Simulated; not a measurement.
Values are calculated unless marked as measured or tabulated.
As3+, configuration [Ar] 3d10 4s2 (the NIST ground configuration). Code: a radial shooting solver on a logarithmic mesh with Libxc functionals. Model: Dirac Kohn-Sham, exchange-only B88, spin-unpolarised, spherical densities, point nucleus.

Spin-orbit splittings of the eigenvalues, e(l+1/2) - e(l-1/2), with zeta = 2 splitting/(2l+1) and mean radii in bohr:

shell,occ.,splitting (eV),zeta (eV),<r> j=l-1/2,<r> j=l+1/2
2p,6,36.60,24.40,0.1746,0.1783
3p,6,5.038,3.359,0.6096,0.6202
3d,10,0.7349,0.2939,0.6705,0.6750

The calculation behind this took 0.07 s of wall time on one thread (processor not recorded).
